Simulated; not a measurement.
`CSS[SiH2][SiH3]` + `BN[SiH2]Cl` → `BN([SiH2][SiH3])[SiH2]Cl` + `CSS`  (ligand exchange at the Si–S bond)

Program: an electronic-structure code. Geometries: PBE0-D4/def2-TZVP. ΔE: electronic, gas phase. CBS: MP2 limit from def2 TZ/QZ plus the TZ coupled-cluster correction, frozen cores. One conformer a species, not always the lowest.

`CSS[SiH2][SiH3]`:

```xyz
13

C     1.683    2.141    0.261
S     1.835    0.348    0.210
S     0.938   -0.107   -1.586
Si   -1.065   -0.333   -0.834
Si   -1.217   -2.182    0.589
H     2.153    2.454    1.196
H     2.208    2.597   -0.578
H     0.637    2.445    0.265
H    -1.475    0.926   -0.153
H    -1.929   -0.524   -2.034
H    -0.258   -2.063    1.716
H    -0.913   -3.413   -0.188
H    -2.598   -2.287    1.136
```

`BN[SiH2]Cl`:

Cartesian coordinates in Å:
```
B -0.039 -1.557 0.275
N -0.538 -0.340 -0.212
Si 0.185 1.213 0.022
Cl 1.057 1.891 -1.712
H 0.969 -1.547 0.921
H -0.626 -2.573 0.044
H -1.385 -0.376 -0.765
H -0.854 2.207 0.373
H 1.230 1.082 1.054
```

`BN([SiH2][SiH3])[SiH2]Cl`:

Cartesian coordinates in Å:
```
B -0.989 -0.389 -1.657
N 0.177 -0.135 -0.903
Si 0.155 1.190 0.270
Si -1.107 0.616 2.154
Si 1.590 -1.126 -1.078
Cl 1.977 -2.080 0.703
H -1.948 0.318 -1.507
H -1.017 -1.298 -2.436
H 1.571 1.448 0.653
H -0.386 2.404 -0.394
H -1.164 1.771 3.091
H -2.491 0.260 1.740
H -0.492 -0.546 2.846
H 2.775 -0.289 -1.366
H 1.350 -2.145 -2.118
```

`CSS`:

```xyz
7

C    -0.591    0.330    0.695
S     0.412   -1.112    0.291
S     1.675   -0.405   -1.141
H    -1.215    0.623   -0.149
H     0.038    1.162    1.009
H    -1.231    0.027    1.527
H     0.912   -0.625   -2.232
```

```csv
species,HF/def2-TZVPP energy (Eh)
`CSS[SiH2][SiH3]`,-1415.53383
`BN[SiH2]Cl`,-830.65115
`BN([SiH2][SiH3])[SiH2]Cl`,-1410.87908
`CSS`,-835.29908
```

Task: Work out ΔE.

Result: ΔE = (-1410.87908) + (-835.29908) − (-1415.53383) − (-830.65115) = 0.00682 Eh = +17.9 kJ/mol. CCSD(T)/CBS gives +22.5 kJ/mol.

Largest T1 diagnostic among the species: 0.013.

The D4 term adds −4.3 kJ/mol with B3LYP and −2.7 kJ/mol with PBE0; it sums over pairs of atoms, weighted by their polarisabilities, and B3LYP, whose exchange is more repulsive, gets the larger term. From PBE to PBE0 (25 % exact exchange), in def2-TZVPP and without D4, ΔE moves by −3.1 kJ/mol.

B3LYP here is the variant with VWN-RPA as its local correlation; programs differ in this.

Wall-clock times of runs on species here (7 to 15 atoms): PBE0-D4/def2-TZVPP single point (4 runs), 1.8 to 6.5 s each on 2 to 4 threads, plus one NVIDIA H100 GPU for one of the runs; PBE0-D4/def2-TZVP relaxation (4 runs), 13 to 71 s each on 2 to 4 threads, plus one NVIDIA H100 GPU for one of the runs; CCSD(T)/def2-TZVPP single point (4 runs), 21 s to 16 min each on 2 to 4 threads, plus one NVIDIA H100 GPU for one of the runs; PBE0-D4/def2-TZVP vibrational analysis (2 runs), 57 to 60 s each on 2 threads. They ran on AMD EPYC 7R13 or Arm Neoverse V1 (where recorded). Some hosts and some GPUs were shared with other jobs. The program was a development build.
